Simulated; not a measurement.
Ideal-gas functions of ClH4OSi2 (`[SiH3]O[SiH]Cl`) radical at 800 K and 1 bar, from a frequency run at PBE0-D4/def2-TZVP.

Molar mass 111.66 g/mol, point group C1 (symmetry number 1), electronic degeneracy 2, moments of inertia 71.096, 288.437, 349.948 u Å². Harmonic wavenumbers (cm⁻¹, unscaled): 34, 52, 87, 264, 521, 615, 687, 723, 727, 776, 953, 954, 972, 1112, 2167, 2233, 2243, 2252.

Use S(trans) = R[1.5 ln M + 2.5 ln T − 1.1517]; rotational temperatures θ = 24.2544 K / I; S(rot) = R[ln(√π/σ · √(T³/θAθBθC)) + 1.5]; for each mode x = 1.438777 ν̃/T, S = R[x/(eˣ − 1) − ln(1 − e⁻ˣ)] and H = RT x/(eˣ − 1); 1 cm⁻¹ = 0.0119627 kJ/mol; R = 8.31446 J/(mol·K).

Question: By hand: the entropy, in J/(mol·K).

Answer: Translation 188.2. Rotation: θ = 0.3411, 0.0841, 0.0693 K, giving 126.5. Vibration, mode by mode: 31.55, 28.02, 23.75, 14.59, 9.15, 7.89, 7.07, 6.69, 6.65, 6.19, 4.78, 4.78, 4.65, 3.81, 0.84, 0.76, 0.75, 0.74, in all 162.7. Electronic 5.8. Sum 483.2 J/(mol·K).

Question: By hand: H − E and G − E in kJ/mol, counted from the electronic energy.

Answer: Zero-point energy ½ × 17372 × 0.0119627 = 103.9; thermal vibration 56.2; translation, rotation and pV give 4 RT = 26.6. H − E = 186.7 kJ/mol, and G − E = 186.7 − 800 × 483.2/1000 = -199.9 kJ/mol.

Vibration gives 34 % of the entropy, 83.3 J/(mol·K) of it from the modes under 150 cm⁻¹: soft modes count most, and the harmonic formula is weakest for them. The sum counts one conformer and one mirror image; others add a mixing term.

Wall times of runs on this molecule (8 atoms): PBE0-D4/def2-TZVP vibrational analysis, 55 s; PBE0-D4/def2-TZVP relaxation, 64 s. They ran on 4 threads of Intel Xeon Platinum 8581C. The hosts were shared with other jobs. The program was a development build.
